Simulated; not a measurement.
Input (CCSD(T)/aug-cc-pVDZ):

Input:
```yaml
crystal:
  periodic: [false, false, false]
  atoms:
    - {symbol: C, position_ang: [-0.00000000, -0.00000000, -0.76527862]}
    - {symbol: F, position_ang: [0.00000000, 0.00000000, 0.51018575]}
basis:
  gaussian:
    orbitals: aug-cc-pVDZ
magnetization: {spin_polarized: true, initial_magnetization: 1}
correlation: {method: ccsd_t, electrons: outside_noble_gas}
output: {forces: true}
```

Output:

```
Functional definition: HF
integrals: 0.02 GiB planned
451 factors; integrals over basis functions are off by at most 3.7e-4 eV
mean field: 0.08 GiB planned
mean field evaluation 1: about -3732.1291 eV, gradient 1.2e1 eV
mean field evaluation 2: about -3732.1298 eV, gradient 1.2e1 eV
mean field evaluation 4: about -3733.0496 eV, gradient 2.4e0 eV
mean field evaluation 8: about -3733.1153 eV, gradient 1.1e-1 eV
mean field evaluation 16: about -3733.1028 eV, gradient 8.1e-1 eV
mean field evaluation 32: about -3733.1152 eV, gradient 2.1e-1 eV
mean field evaluation 64: about -3725.3821 eV, gradient 6.2e-3 eV
mean field evaluation 96: about -3733.0496 eV, gradient 2.4e0 eV
mean field -3733.11556320 eV, -137.1894665510 hartree, gradient 9.5e-7 eV, S^2 0.761907; 5 other end points of the search recorded, 0 dependent functions left out
2 core orbitals not correlated
reference -3733.11556320 eV, -137.1894665510 hartree; 6, 5 occupied and 38, 39 virtual orbitals, 451 factors
densities: 0.15 GiB planned
second order -7.83312504 eV of doubles, -0.00000000 eV of singles
coupled cluster: 0.12 GiB planned
cycle   1  -7.92874205 eV  change   -9.6e-2 eV  update   9.0e-2
cycle   2  -8.20817670 eV  change   -2.8e-1 eV  update   3.1e-2
cycle   3  -8.31860903 eV  change   -1.1e-1 eV  update   1.9e-2
cycle   4  -8.31350864 eV  change    5.1e-3 eV  update   4.1e-3
cycle   5  -8.31297240 eV  change    5.4e-4 eV  update   1.5e-3
cycle   6  -8.31356802 eV  change   -6.0e-4 eV  update   4.1e-4
cycle   7  -8.31340652 eV  change    1.6e-4 eV  update   1.6e-4
cycle   8  -8.31338267 eV  change    2.4e-5 eV  update   5.3e-5
cycle   9  -8.31339617 eV  change   -1.4e-5 eV  update   2.0e-5
cycle  10  -8.31338692 eV  change    9.3e-6 eV  update   6.3e-6
cycle  11  -8.31338960 eV  change   -2.7e-6 eV  update   2.4e-6
cycle  12  -8.31339058 eV  change   -9.8e-7 eV  update   8.4e-7
cycle  13  -8.31339116 eV  change   -5.8e-7 eV  update   3.9e-7
perturbative correction -0.25045942 eV, -0.0092042139 hartree
the calculation of the forces begins
Total energy: -3741.67941378 eV, -137.5041822550 hartree
Atom 0 at    -0.000000    -0.000000    -0.765279 Å, force     0.000000    -0.000000    -1.379523 eV/Å
Atom 1 at     0.000000     0.000000     0.510186 Å, force    -0.000000    -0.000000     1.379523 eV/Å
Dipole moment:     0.000000     0.000000     0.141939 e Å
```
